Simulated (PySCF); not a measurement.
One molecule, one basis, several functionals.

Compound: C2H6O2Si.
Cartesian coordinates in Å at the PBE0-D3(BJ)/def2-SVP level; atoms count from 1:
```
atom  x, y, z in Å
C1    -1.773   -0.352   -0.003
Si2   -0.240    0.700    0.089
O3     1.034   -0.436    0.351
C4     2.283    0.003    0.454
O5     2.609    1.155    0.387
H6    -2.665    0.281   -0.134
H7    -1.719   -1.051   -0.851
H8    -1.900   -0.937    0.920
H9    -0.280    1.645    1.238
H10    0.019    1.422   -1.186
H11    2.992   -0.838    0.611
```

PySCF, pcSseg-2 basis, density fitting, gas phase, PBE0-D3(BJ)/def2-SVP geometry. One functional is left out:

```csv
functional,exact exchange (%),HOMO energy (eV),LUMO energy (eV),dipole moment (D)
B97-D,0,-6.76,-1.25,2.545
BLYP,0,-6.66,-1.25,2.530
BP86,0,-6.85,-1.43,2.556
LDA,0,-6.93,-1.63,2.591
OPBE,0,-6.64,-1.17,2.577
PBE,0,-6.73,-1.35,2.558
B97-2,21,-8.09,-0.23,2.589
PBE0,25,-8.39,-0.17,2.595
mPW1PW91,25,-8.43,-0.19,2.593
BHandHLYP,50,-10.04,0.99,2.600
```

Question: Predict the row of B3LYP (20 % exact exchange) by straight lines through the other rows, and check it.

Answer: 
```
         property   line  computed  computed − line  B97-2 (21 %), for comparison
 HOMO energy (eV)  -8.07     -8.15            -0.08                         -8.09
 LUMO energy (eV)  -0.40     -0.48            -0.08                         -0.23
dipole moment (D)  2.581     2.564           -0.017                         2.589
```

Question: Which of these properties follows the share of exact exchange most closely, and which least?

Answer: Most closely the HOMO energy, least the dipole moment; the correlations over the tabulated rows are HOMO energy -0.997, LUMO energy 0.988, dipole moment 0.703. The HOMO energy moves by -0.655 eV for every 10 %. Functionals with the same share still differ in their other parts: at 0 % LDA and OPBE differ by 0.29 eV in it.

Timing: 11 timed runs behind this (inputs of 11 atoms) needed 23 to 69 s of wall time each (median 51 s), on one thread (processor not recorded). Of these: BHandHLYP/pcSseg-2 NMR shielding, 23 s; B3LYP/pcSseg-2 NMR shielding, 48 s; PBE0/pcSseg-2 NMR shielding, 50 s; PBE/pcSseg-2 NMR shielding, 52 s; B97-D/pcSseg-2 NMR shielding, 64 s; BLYP/pcSseg-2 NMR shielding, 69 s. Each time covers all that its run computed.
